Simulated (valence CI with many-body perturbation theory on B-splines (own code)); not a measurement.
# Forbidden lines of Fl⁷²⁺

Method: configuration interaction combined with many-body perturbation theory (CI+MBPT): six valence electrons over a frozen Dirac-Fock core [Kr], a basis of 7 s, 7 p, 8 d, 6 f, 4 g, 1 h functions for each j, with the one-electron correlation potential Σ1, the two-electron term Σ2, the three-electron term Σ3, Breit, model QED; selected CI, second order for the rest, scaled by the run's own slope (own B-spline code, finite nucleus).

No measured spectrum was set against this ion. As an estimate, large intervals hold to a few tenths of a per cent, small ones and those within an open d or f shell to about a per cent. Among the levels kept, up to 480 cm⁻¹ of a level comes from second order outside the variational space, and about a tenth of that is noise between levels of different J, which matters for small intervals. The list stops below the first excitations out of the core. Only levels of the ground parity were solved; by the run's estimate the other parity begins above the list, which can be wrong where configurations are misplaced. The start configuration was taken from a lighter ion of the sequence.

Lines 1 to 25 of 25 in falling wavelength, among levels below 2123900 cm⁻¹, chosen from the decays that carry over 1 % of a level's rate. Wavelengths and rates use the calculated energies. Electric multipoles are in the length gauge with retardation, E1 and E2 with the static RPA response of the core. M1 uses the relativistic operator with retardation. Weak lines are less certain than strong ones. Lines between different terms over intervals too small for the method are left out, as are lines whose strength nearly cancels. The highest levels of a list are the least certain. Branching is blank where the lifetime is uncertain.

Levels are named by their leading jj configuration (3d3/2^4 stands for four electrons in 3d with j = 3/2), which in mixed levels can hold well under half, so a name can repeat and another be missing. Letters in brackets count levels of one name in rising energy.

| λ vac (Å) | Upper | Lower | Type | A (s⁻¹) | Branch % |
| --- | --- | --- | --- | --- | --- |
| 2155 | (4d3/2^4 4d5/2^2) J=2 | (4d3/2^4 4d5/2^2) J=4 | E2 | 1.82e-02 | 100.0 |
| 885.1 | (4d3/2^3 4d5/2^3) J=0 | (4d3/2^3 4d5/2^3) J=1 [a] | M1 | 1.69e+04 |  |
| 841.4 | (4d3/2^4 4d5/2^2) J=0 | (4d3/2^4 4d5/2^2) J=2 | E2 | 7.93e+00 | 100.0 |
| 547.9 | (4d3/2^3 4d5/2^3) J=4 [b] | (4d3/2^3 4d5/2^3) J=4 [a] | M1 | 6.53e+03 | 1.0 |
| 83.96 | (4d3/2^3 4d5/2^3) J=1 [a] | (4d3/2^4 4d5/2^2) J=0 | M1 | 9.61e+06 | 14.4 |
| 78.07 | (4d3/2^3 4d5/2^3) J=3 [a] | (4d3/2^4 4d5/2^2) J=2 | M1 | 1.58e+07 | 27.9 |
| 76.34 | (4d3/2^3 4d5/2^3) J=1 [a] | (4d3/2^4 4d5/2^2) J=2 | M1 | 5.69e+07 | 85.5 |
| 75.34 | (4d3/2^3 4d5/2^3) J=3 [a] | (4d3/2^4 4d5/2^2) J=4 | M1 | 4.07e+07 | 72.0 |
| 75.28 | (4d3/2^3 4d5/2^3) J=4 [a] | (4d3/2^4 4d5/2^2) J=4 | M1 | 4.85e+07 | 99.9 |
| 74.45 | (4d3/2^3 4d5/2^3) J=1 [b] | (4d3/2^4 4d5/2^2) J=0 | M1 | 2.27e+07 | 94.5 |
| 73.83 | (4d3/2^3 4d5/2^3) J=2 [b] | (4d3/2^4 4d5/2^2) J=0 | E2 | 4.96e+04 | 1.5 |
| 72.97 | (4d3/2^3 4d5/2^3) J=2 [a] | (4d3/2^4 4d5/2^2) J=2 | M1 | 2.98e+07 | 99.6 |
| 72.68 | (4d3/2^3 4d5/2^3) J=5 | (4d3/2^4 4d5/2^2) J=4 | M1 | 1.05e+07 | 99.0 |
| 72.54 | (4d3/2^3 4d5/2^3) J=6 | (4d3/2^4 4d5/2^2) J=4 | E2 | 1.47e+04 | 100.0 |
| 72.42 | (4d3/2^3 4d5/2^3) J=3 [b] | (4d3/2^4 4d5/2^2) J=2 | M1 | 4.83e+06 | 29.4 |
| 70.28 | (4d3/2^3 4d5/2^3) J=0 | (4d3/2^4 4d5/2^2) J=2 | E2 | 3.73e+05 |  |
| 70.07 | (4d3/2^3 4d5/2^3) J=3 [b] | (4d3/2^4 4d5/2^2) J=4 | M1 | 1.14e+07 | 69.5 |
| 68.40 | (4d3/2^3 4d5/2^3) J=1 [b] | (4d3/2^4 4d5/2^2) J=2 | M1 | 1.21e+06 | 5.0 |
| 68.29 | (4d3/2^3 4d5/2^3) J=4 [b] | (4d3/2^4 4d5/2^2) J=2 | E2 | 1.84e+04 | 2.9 |
| 68.08 | (4d3/2^3 4d5/2^3) J=3 [c] | (4d3/2^4 4d5/2^2) J=2 | M1 | 5.81e+06 | 56.5 |
| 67.87 | (4d3/2^3 4d5/2^3) J=2 [b] | (4d3/2^4 4d5/2^2) J=2 | M1 | 3.07e+06 | 92.9 |
| 66.19 | (4d3/2^3 4d5/2^3) J=4 [b] | (4d3/2^4 4d5/2^2) J=4 | M1 | 5.34e+05 | 83.4 |
| 66.19 | (4d3/2^3 4d5/2^3) J=4 [b] | (4d3/2^4 4d5/2^2) J=4 | E2 | 7.87e+04 | 12.3 |
| 65.99 | (4d3/2^3 4d5/2^3) J=3 [c] | (4d3/2^4 4d5/2^2) J=4 | M1 | 4.41e+06 | 42.9 |
| 65.80 | (4d3/2^3 4d5/2^3) J=2 [b] | (4d3/2^4 4d5/2^2) J=4 | E2 | 1.66e+05 | 5.0 |

Time and hardware: the calculation behind this needed 13 min of wall time on one thread of Intel Xeon at 2.3 GHz. The host was shared, so the time is rough.
